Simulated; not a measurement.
Species: C₄H₉O, charge 0, multiplicity 2. It need not be the lowest isomer of its formula. 
Geometry from a B3LYP-D3(BJ)/def2-TZVP optimisation:
```
C
H 1 1.0945
H 1 1.0956 2 106.42
C 1 1.5238 2 110.19 3 119.52
H 4 1.0899 1 110.78 2 179.00
H 4 1.0912 5 108.36 1 -122.14
H 4 1.0927 5 107.69 6 -116.37
C 1 1.5311 2 108.13 3 -116.30
H 8 1.0999 1 108.08 2 -67.95
O 8 1.4375 9 103.11 1 118.43
H 10 0.9651 8 107.45 9 169.63
C 8 1.4838 9 109.66 10 118.18
H 12 1.0814 8 121.47 9 102.88
H 12 1.0816 13 118.86 8 174.41
```
Charge 0, spin multiplicity 2.

Dipole moments at this geometry, in debye (magnitudes).

```tsv
level	program	dipole (D)
SVWN5/def2-TZVPD	unnamed code	1.47
PBE/def2-TZVPD	unnamed code	1.45
BLYP/def2-TZVPD	unnamed code	1.47
revPBE/def2-TZVPD	unnamed code	1.44
r2SCAN/def2-TZVPD	unnamed code	[?]
B97M-V/def2-TZVPD	unnamed code	1.48
PBE0/def2-TZVPD	unnamed code	1.55
BHLYP/def2-TZVPD	unnamed code	1.65
r2SCANh/def2-TZVPD	unnamed code	1.54
HSE06/def2-TZVPD	unnamed code	1.54
CAM-B3LYP/def2-TZVPD	unnamed code	1.61
wB97X-V/def2-TZVPD	unnamed code	1.58
CCSD(T)/aug-cc-pVDZ	unnamed code	[?]
```

Question: Some entries are withheld; supply them.

Answer: 
- r2SCAN/def2-TZVPD, dipole (D): 1.51
- CCSD(T)/aug-cc-pVDZ, dipole (D): 1.55
